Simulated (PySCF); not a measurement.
## From a raw peak list to a structure

Formula C7H7FO. The spectrum was simulated from the full spin Hamiltonian at 400 MHz with 0.6 Hz Lorentzian lines, from shifts rounded to 0.01 ppm and J to 0.1 Hz, couplings under 1 Hz left out.

```csv
region,integral (H),ppm,Hz,height
1,2,7.438,2975.4,4
1,,7.433,2973.1,19
1,,7.429,2971.6,9
1,,7.418,2967.3,5
1,,7.412,2965.0,29
1,,7.411,2964.4,28
1,,7.410,2964.0,30
1,,7.409,2963.7,30
1,,7.404,2961.7,6
1,,7.393,2957.2,12
1,,7.389,2955.7,28
1,,7.384,2953.4,6
2,3,7.228,2891.3,5
2,,7.223,2889.2,34
2,,7.219,2887.6,41
2,,7.215,2886.1,11
2,,7.204,2881.4,10
2,,7.200,2879.9,34
2,,7.197,2879.0,15
2,,7.196,2878.3,27
2,,7.191,2876.3,4
2,,7.150,2859.9,29
2,,7.129,2851.7,36
2,,7.109,2843.6,21
3,1,5.636,2254.6,100
4,1,5.484,2193.4,100
```

13C{1H} NMR (computed): δ 168.2 (C, d, J = 4.4 Hz), 139.1 (CH), 131.2 (CH), 124.2 (CH), 104.1 (CH2, d, J = 286.4 Hz).

Single conformer, rapidly exchanging positions averaged, non-relativistic Hamiltonian, isolated molecule. Shielding tensors at CAM-B3LYP/pcSseg-1 (GIAO); B3LYP/pcJ-1 coupling constants (spin–dipole term only in couplings to heteroatoms); coordinates at the PBE0-D3(BJ)/def2-SVP level; PySCF 2.14.0 with density-fitted response routines.

Chemical shifts δ = σref − σ; 1H, 13C vs TMS, all at this level.

Task: Analyse the multiplets.

Result: 1H NMR (400 MHz, computed): δ 7.41 (dd, J = 9.3, 8.2 Hz, 2H), 7.21 (dd, J = 9.3, 1.6 Hz, 2H), 7.13 (t, J = 8.2 Hz, 1H), 5.56 (d, J = 61.2 Hz, 2H). These are first-order names from the parameters used; overlap and second-order distortion can hide them in the list.

Task: What is the compound?

Result: `InChI=1S/C7H7FO/c8-6-9-7-4-2-1-3-5-7/h1-5H,6H2`.

Atoms are numbered as in `[F:1][CH2:2][O:3][c:4]1[cH:5][cH:6][cH:7][cH:8][cH:9]1`. Each H is labelled by its parent atom.

- δ 7.41: H(C6)/H(C8), hydrogen on an aromatic CH, coupled to H(C5)/H(C9) (9.3 Hz), H(C7) (8.2 Hz).
- δ 7.21: H(C5)/H(C9), hydrogen on an aromatic CH, coupled to H(C6)/H(C8) (9.3 Hz), F1 (1.6 Hz).
- δ 7.13: H(C7), hydrogen on an aromatic CH, coupled to H(C6)/H(C8) (8.2 Hz).
- δ 5.56: H(C2), hydrogen on an sp3 CH2 bonded to F and O, coupled to F1 (61.2 Hz).

The data come from this structure; uniqueness wasn't tested.

C–F couplings over four or more bonds (about 3 Hz to the para carbon of a fluoroarene) are left out. Common functionals overestimate the size of one-bond C–F couplings by tens of Hz; these are unscaled. Multiplet labels drop couplings under 1 Hz and merge nearly equal ones. Couplings among chemically equivalent protons are left out too, so labels in AA′BB′ or AA′XX′ sets are apparent multiplicities. Unscaled 3J(H,H) at this level run about 10 % above measured values. Shifts are as computed, not scaled to solution data. Of 1211 compounds with measured shifts, 218 miss one by over three times the rms of a fit or turn the order of signals round; such compounds aren't used in these exercises.

Wall-clock times with 16 atoms in the input: CAM-B3LYP/pcSseg-1 NMR shielding, 32 s; B3LYP/pcJ-1 indirect spin-spin coupling, 82 s. They ran on one thread (processor not recorded). This isn't a like-for-like benchmark.
